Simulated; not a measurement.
Results of a calculation; reference values are marked as such.
Isoelectronic series with 54 electrons, each ion in its NIST ground configuration. Code: a radial shooting solver on a logarithmic mesh with Libxc functionals. Model: scalar-relativistic Kohn-Sham, SCAN, spin-polarised, spherical densities, finite nucleus; open shells are filled with parallel spins first (spin-orbit coupling, left out, can overturn this in heavy ions); meta-GGA in the generalised Kohn-Sham scheme; Fermi nuclear charge, rms radius of each element as measured or else 0.836 A^(1/3) + 0.57 fm. Total energies (hartree) and mean radii <r> (bohr):

| ion | configuration | E (hartree) | 4d | 4p |
|---|---|---|---|---|
| Xe | [Xe] | -7448.49466 | 0.8777 | 0.7652 |
| Ba2+ | [Xe] | -8136.2085 | 0.8010 | 0.7156 |
| Ce4+ | [Xe] | -8858.9365 | 0.7375 | 0.6717 |
| Nd6+ | [Kr] 4d10 4f2 5s2 5p4 | -9616.6830 | 0.6963 | 0.6384 |
| Er14+ | [Kr] 4d10 4f7 5s1 | -13023.9071 | 0.5603 | 0.5284 |
| Yb16+ | [Kr] 4d10 4f8 | -13971.3139 | 0.5334 | 0.5061 |
| Hf18+ | [Kr] 4d10 4f8 | -14958.6907 | 0.5063 | 0.4835 |
| W20+ | [Kr] 4d10 4f8 | -15985.9646 | 0.4818 | 0.4627 |
| Os22+ | [Kr] 4d10 4f8 | -17053.8266 | 0.4595 | 0.4434 |
| Pt24+ | [Kr] 4d10 4f8 | -18163.1168 | 0.4392 | 0.4256 |
| Hg26+ | [Kr] 4d10 4f8 | -19314.6276 | 0.4206 | 0.4090 |
| Pb28+ | [Kr] 4d10 4f8 | -20509.3012 | 0.4035 | 0.3936 |
| Po30+ | [Kr] 4d10 4f8 | -21748.0741 | 0.3877 | 0.3792 |
| Rn32+ | [Kr] 4d10 4f8 | -23031.8799 | 0.3731 | 0.3657 |
| Ra34+ | [Kr] 4d10 4f8 | -24362.2637 | 0.3596 | 0.3531 |
| Th36+ | [Kr] 4d10 4f8 | -25740.1521 | 0.3470 | 0.3412 |
| U38+ | [Kr] 4d10 4f8 | -27166.9398 | 0.3352 | 0.3301 |
| Pu40+ | [Kr] 4d10 4f8 | -28644.2943 | 0.3242 | 0.3196 |
| Cm42+ | [Kr] 4d10 4f8 | -30174.4403 | 0.3139 | 0.3096 |
| Cf44+ | [Kr] 4d10 4f8 | -31757.8556 | 0.3042 | 0.3002 |
| Fm46+ | [Kr] 4d10 4f8 | -33396.9041 | 0.2950 | 0.2913 |

Time and hardware: 21 timed runs behind this needed 0.2 to 0.33 s of wall time each (median 0.21 s), on one thread (processor not recorded).
